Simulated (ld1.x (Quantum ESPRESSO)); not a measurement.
## Building the PAW potential for bismuth (Bi) (LDA (PZ), scalar-relativistic).

Bi, PAW, made with ld1.x (Quantum ESPRESSO) 7.5 (LDA (PZ), scalar-relativistic). Core [Xe] 4f14, reference 5d10 6s2 6p2 (charge +1). Waves: 6s (bound): rcut 1.20, rcutus 1.45 bohr; 6s channel at -0.25 Ry: rcut 1.20, rcutus 1.45 bohr; 6p (bound): rcut 2.70, rcutus 2.85 bohr; 6p channel at 4.1 Ry: rcut 2.70, rcutus 2.85 bohr; 5d (bound): rcut 1.65, rcutus 2.10 bohr; 5d channel at -2.25 Ry: rcut 1.65, rcutus 2.10 bohr; 5f channel at 0.2 Ry: rcut 2.10, rcutus 2.40 bohr; 5f channel at 1.95 Ry: rcut 2.10, rcutus 2.40 bohr. Local part: all-electron potential smoothed inside 1.50 bohr (lloc = -1). Core correction: a·sin(br)/r model core, default radius (core density twice the valence density). Augmentation charge: BG, radius 0.85 bohr.

Problem. Does this generation succeed?

Solution. No. ld1.x (Quantum ESPRESSO) 7.5 stopped with "run_pseudo: Errors in PS-KS equation": the pseudo-atom solver did not find the valence states with the expected number of nodes, which is the usual sign of a ghost state. Before that it printed "Warning: n=1, l=0 expected 0 nodes, found 1".

Run time: the run behind this lasted 1 s of wall time on one thread (processor not recorded).
